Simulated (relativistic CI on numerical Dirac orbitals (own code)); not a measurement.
## Sensitivity of the levels of Ts L to α and to the nuclear radius

Method of calculation: Dirac-Coulomb-Breit CI, orbitals from a KLI potential per configuration, derivatives by finite differences, unscaled Slater integrals, QED left out (own radial code, finite nucleus).

Configuration list (outside the closed core [Kr] 4d10 4f14): 5s²5p⁶, 5s²5p⁵5d, 5s²5p⁵5f, 5s5p⁶5d, 5s5p⁶5f, 5p⁶5d², 5p⁵5d³, 5p⁵5d²5f. Double excitations out of closed p, d and f shells are left out; levels of such configurations are missing from the list, as are those of other unlisted configurations, and high levels can miss mixing partners.

With x = (α/α₀)² − 1 an excitation energy changes as ω = ω₀ + qx; K = 2q/ω₀ is the relative enhancement. Terms are leading LS components, so labels can repeat. The field-shift factor is F = δν/δ⟨r²⟩ for the transition from the lowest level.

Lowest level 5s²5p⁶ ¹S0.

| Level | ω₀ (cm⁻¹) | q (cm⁻¹) | K | F (GHz/fm²) |
| --- | --- | --- | --- | --- |
| 5s²5p⁵5d ³P°0 | 1438740 | 112400 | 0.156 | 469 |
| 5s²5p⁵5d ³P°1 | 1485906 | 122700 | 0.165 | 480 |
| 5s²5p⁵5d ³F°3 | 1499410 | 115100 | 0.153 | 461 |
| 5s²5p⁵5d ³D°2 | 1509436 | 114800 | 0.152 | 473 |
| 5s²5p⁵5d ³F°4 | 1915892 | 572000 | 0.597 | 707 |
| 5s²5p⁵5d ¹D°2 | 1935098 | 571100 | 0.59 | 729 |
| 5s²5p⁵5d ³D°3 | 1975718 | 569900 | 0.577 | 737 |
| 5s²5p⁵5d ¹P°1 | 2124077 | 582800 | 0.549 | 680 |
| 5s²5p⁵5f ³D1 | 3807814 | 596800 | 0.313 | 874 |
| 5s²5p⁵5f ³D2 | 3852062 | 592700 | 0.308 | 1040 |
| 5s²5p⁵5f ³G4 | 3855548 | 567600 | 0.294 | 1210 |
| 5s²5p⁵5f ³F3 | 3876710 | 569600 | 0.294 | 1200 |
| 5s²5p⁵5f ³G5 | 3959734 | 676700 | 0.342 | 1300 |
| 5s²5p⁵5f ¹F3 | 3982071 | 686800 | 0.345 | 1200 |
| 5s²5p⁵5f ³F4 | 4011505 | 676600 | 0.337 | 1310 |
| 5s²5p⁵5f ¹D2 | 4037886 | 676700 | 0.335 | 1240 |
| 5s²5p⁵5d ³F°2 | 4347269 | 5.56e+06 | 2.56 | -15200 |
| 5s²5p⁵5d ³D°1 | 4474113 | 5.48e+06 | 2.45 | -14900 |
| 5s²5p⁵5d ³P°2 | 4799749 | 6.022e+06 | 2.51 | -14900 |
| 5s²5p⁵5d ³F°3 | 4815922 | 6.01e+06 | 2.5 | -14900 |
| 5s5p⁶5d ³D1 | 5467254 | 5.635e+06 | 2.06 | -56800 |
| 5s5p⁶5d ³D2 | 5490216 | 5.64e+06 | 2.05 | -56800 |
| 5s5p⁶5d ³D3 | 5902385 | 6.116e+06 | 2.07 | -56400 |

At this charge energies of transitions that change n are usually good to better than 1 %, and those within a shell (Δn = 0) to a few per cent.
